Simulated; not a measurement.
# Ligand exchange: BHBr2 + CHCl2F → BH2Br + CBrCl2F

Species: BHBr2 `BrBBr`, singlet; CHCl2F (dichlorofluoromethane) `FC(Cl)Cl`, singlet; BH2Br `BBr`, singlet; CBrCl2F (bromodichlorofluoromethane) `FC(Cl)(Cl)Br`, singlet. The partners trade Br for H: B–Br and C–H bonds give way to B–H and C–Br.

Shapes, held fixed at every level: PBE0-D4/def2-TZVP. Programs: an electronic-structure code. The zero-point and thermal change to 298 K, harmonic and unscaled (PBE0-D4/def2-TZVP), is -9.4 kJ/mol.

```tsv
level	kind	ΔH(298 K) (kJ/mol)	less CCSD(T)/def2-TZVPP	core time (sum over the molecules)
BHLYP-D4/def2-TZVPP	global hybrid	+159.8	+2.3	16 s
r2SCAN0-D4/def2-TZVPP	global hybrid	+161.8	+4.3	27 s
wB97X-V/def2-TZVPP	range-separated hybrid	+153.2	-4.3	42 s
B2PLYP/def2-TZVPP	double hybrid	+157.4	-0.1	27 s
MP2/def2-TZVPP	perturbation theory	+157.8	+0.3	–
CCSD/def2-TZVPP	coupled cluster or CI	+160.4	+2.9	–
CCSD(T)/def2-TZVPP	coupled cluster or CI	+157.5	0.0	3.3 min
```

The highest level, CCSD(T)/def2-TZVPP, gives ΔH(298 K) = +157.5 kJ/mol; the levels span +153.2 to +161.8. The column of differences is taken from that level and isn't an error. No measured value is set beside it here. Relativity is left out for Br. Outer-core shells of Br are correlated in most correlated rows, in sets that cover them unevenly. Core time is wall time times threads, on shared x86 and Arm servers, and rough.

Run times: 24 timed runs behind this (inputs of 4 to 5 atoms) took 0.95 to 36 s of wall time each (median 3.3 s), on 2 to 4 threads of Arm Neoverse V1 (where recorded). For example: BHLYP-D4/def2-TZVPP single point (4 runs), 0.95 to 1.8 s each; PBE0-D4/def2-TZVP vibrational analysis (4 runs), 18 to 36 s each. The times give a sense of scale, and aren't a controlled comparison. Some hosts were shared, and the program was a development build.
